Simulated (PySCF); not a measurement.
The multiplicity was assumed; other spin states weren't computed. The geometry has C4h symmetry (within 0.05 Å) and had no frequency check at the DFT level, so a distortion to lower symmetry isn't ruled out.

Excitations are Tamm–Dancoff values on a coarser integration grid. The basis has no diffuse functions, so Rydberg states are missing or too high.

Cartesian coordinates (Å):
```xyz
19

Co     0.0000     0.0000    -0.0002
N      1.9644     0.0165    -0.0604
H      2.3523    -0.4510     0.7759
H      2.2990    -0.4463    -0.9219
H      2.3868     0.9574    -0.0705
N     -1.9644    -0.0165     0.0609
H     -2.3520     0.4475    -0.7774
H     -2.3866    -0.9575     0.0754
H     -2.2993     0.4497     0.9204
N     -0.0166     1.9654    -0.0008
H      0.4242     2.3265    -0.8631
H     -0.9572     2.3879     0.0257
H      0.4726     2.3270     0.8348
N      0.0165    -1.9653     0.0005
H     -0.4766    -2.3275    -0.8326
H      0.9570    -2.3878    -0.0309
H     -0.4201    -2.3262     0.8651
Cl     0.0693     0.0016     2.2388
Cl    -0.0693    -0.0014    -2.2394
```
Charge +1, spin multiplicity 1.

**Question.** Predict the charge on the central atom (Mulliken), HOMO, charge on the central atom (meta-Löwdin), HOMO–LUMO gap, LUMO, total energy, S1 excitation (TDA) and T1 excitation (TDA) from TPSSh-D3(BJ)/def2-TZVP // PBE-D3(BJ)/def2-SVP (PySCF).

**Answer.** 
- charge on the central atom (Mulliken): 0.02 e
- HOMO: -10.39 eV
- charge on the central atom (meta-Löwdin): 0.96 e
- HOMO–LUMO gap: 3.52 eV
- LUMO: -6.87 eV
- total energy: -68834.22 eV
- S1 excitation (TDA): 2.26 eV
- T1 excitation (TDA): 1.56 eV
